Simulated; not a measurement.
Saddle point of CH$_{6}$BrNSi, closed shell (CH₆BrNSi ([CH3][SiH]([NH2])[Br]) → CH₆NSi ([CH3][SiH][NH2]) + Br; bonds broken: Si1–Br2), PBE0-D4/def2-TZVP structure:

```xyz
10
angstrom
Si -0.5172 0.6482 0.2219
Br 2.0883 -1.1675 -1.3352
N 0.1438 1.1541 -1.1778
H 0.8864 0.4940 -1.5699
H -1.4144 1.6443 0.8463
C -0.3460 -0.9714 1.0324
H -0.0072 2.0511 -1.6137
H 0.4952 -0.9195 1.7316
H -0.0702 -1.7171 0.2814
H -1.2585 -1.2162 1.5829
```

Energies are electronic, without zero-point energy. Barriers and step energies count from the start structure reached by relaxing down the imaginary mode; all methods use the PBE0-D4 structures, on which another method's saddle can fall below an end. Computed with an electronic-structure code (basis: def2-TZVPP, with def2-QZVPP for the basis limit); correlated methods freeze the cores. Filled d shells of the heavier atoms are correlated. The def2 sets are not built for correlating such inner shells, so the correlated values are less sure here. B3LYP uses VWN-RPA correlation. Extrapolation: Hartree–Fock as exp(−7.88 √X), correlation as X^−2.97.

| method | barrier (kcal/mol) | step energy (kcal/mol) |
| --- | --- | --- |
| SPW92 | ? | 55.42 |
| PBE-D4 | 57.16 | 56.52 |
| BLYP-D4 | 54.22 | 53.67 |
| r2SCAN-D4 | ? | 59.90 |
| B97M-V | 60.73 | 60.92 |
| PBE0-D4 | 61.18 | 60.82 |
| B3LYP-D4 | 57.90 | 57.55 |
| r2SCAN0-D4 | 62.68 | 62.50 |
| BHLYP-D4 | 61.71 | 61.92 |
| CAM-B3LYP-D4 | ? | 59.54 |
| wB97X-V | 62.70 | 62.80 |
| wB97M-V | 61.19 | 61.53 |
| B2PLYP | 60.00 | 59.63 |
| PBE-QIDH | 63.95 | 63.81 |
| RPA on PBE | 63.43 | 62.99 |
| HF | 64.38 | 65.31 |
| MP2 | 63.21 | 62.97 |
| CCSD | 63.67 | 63.74 |
| CCSD(T) | 62.79 | 62.66 |

Q: Fill in the withheld barriers. (Judge from chemistry; the value comes from the calculation.)

A: By the calculation: r2SCAN-D4 60.33; CAM-B3LYP-D4 59.80; SPW92 56.26 kcal/mol. Each is the energy of the saddle less that of the start structure, by the same method.

For comparison, the barrier by CCSD(T) at an estimated basis limit (MP2 extrapolated from triple and quadruple zeta, plus CCSD(T) − MP2 in triple zeta) is 62.55 kcal/mol.

The T1 diagnostic stays at or below 0.013.

Labels in which every atom is bracketed show which atoms are joined, not bond orders.

For scale, one of the runs: CCSD(T)/def2-TZVPP, 236 basis functions, launched by `dft run in.yaml --threads 8 --pin off --events-out ev --progress --plain --max-ram 19148MiB`. Time: 77 s of wall clock on 8 CPU threads of an Arm Neoverse V1; the host was shared. Peak host memory: 4.3 GiB.
